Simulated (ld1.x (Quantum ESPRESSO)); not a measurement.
Configuration tests for Pm (Z = 61) (TM semilocal)

```json
{"Element": "promethium (Pm)", "Generator": "ld1.x (Quantum ESPRESSO) 7.5", "Type": "norm-conserving Troullier–Martins (semilocal form)", "Functional": "PBE", "Relativity": "scalar-relativistic", "Frozen core": "[Kr]", "Valence charge": "25", "Reference configuration": "4d10 4f5 5s2 5p6 5d0 6s1.5 6p0 (charge +0.5)", "Partial waves": "5s (bound): rc 2.45 bohr; 5p (bound): rc 1.50 bohr; 4d (bound): rc 0.80 bohr; 4f (bound): rc 0.70 bohr", "Local potential": "the f channel", "Core correction": "a·sin(br)/r model core inside 0.70 bohr"}
```

Occupied shells without a wave of their own: 6s. They enter only through the test configuration that unscreens the potential, and ld1.x also counts them in the model core charge.

Energies are relative to the spin-unpolarised reference configuration 4d10 4f5 5s2 5p6 5d0 6s1.5 6p0; without spin polarisation the order of configurations can differ from experiment. Not all tests gave a result: 1 of 7 tests not solved or not reliable. Left out of the table: 4d10 4f5 5s2 5p6 5d0 6s0 6p2 (solver errors, printed error -14.9 eV).

ld1.x takes every shell without a wave as core, so the model core holds the 6s electrons as well and exchange and correlation see them twice. This cancels in the reference configuration, but the file is broken for other ones, and its errors say nothing about a proper core correction.

```json
{"valence configuration": "4d10 4f5 5s2 5p6 5d0 6s2 6p0", "charge": "0", "ΔE all-electron (eV)": "-2.340", "error AE − PS (meV)": "+534"}
{"valence configuration": "4d10 4f5 5s2 5p6 5d0 6s1 6p0", "charge": "+1", "ΔE all-electron (eV)": "3.533", "error AE − PS (meV)": "-804"}
{"valence configuration": "4d10 4f5 5s2 5p6 5d0 6s0 6p0", "charge": "+2", "ΔE all-electron (eV)": "14.473", "error AE − PS (meV)": "-3361"}
{"valence configuration": "4d10 4f4 5s2 5p6 5d0 6s2 6p0", "charge": "+1", "ΔE all-electron (eV)": "6.386", "error AE − PS (meV)": "+1540"}
{"valence configuration": "4d10 4f5 5s2 5p6 5d1 6s0 6p0", "charge": "+1", "ΔE all-electron (eV)": "4.769", "error AE − PS (meV)": "-2184"}
{"valence configuration": "4d9 4f5 5s2 5p6 5d0 6s2 6p0", "charge": "+1", "ΔE all-electron (eV)": "128.421", "error AE − PS (meV)": "+1608"}
```

Levels in the configuration 4d9 4f5 5s2 5p6 5d0 6s2 6p0:

| level | all-electron (eV) | pseudo (eV) |
| --- | --- | --- |
| 4d | -139.742 | -137.755 |
| 4f | -17.237 | -15.550 |
| 5s | -54.054 | -53.178 |
| 5p | -33.852 | -32.583 |
| 6s | -9.844 | -11.939 |

These tests converged, but a pseudo level misses the all-electron one widely, so the file describes the atom poorly there or has found another state: 4d10 4f5 5s2 5p6 5d0 6s1 6p0: 6s by 1.9 eV; 4d10 4f5 5s2 5p6 5d0 6s0 6p0: 4f by 2.0 eV; 4d10 4f4 5s2 5p6 5d0 6s2 6p0: 6s by 2.0 eV; 4d10 4f5 5s2 5p6 5d1 6s0 6p0: 4f by 1.6 eV; 4d9 4f5 5s2 5p6 5d0 6s2 6p0: 6s by 2.1 eV.

The potential misses its own reference levels by up to 1.3 eV, so it is not fit for use.

Timing: the run behind this took 1.8 s of wall time on one thread (processor not recorded).
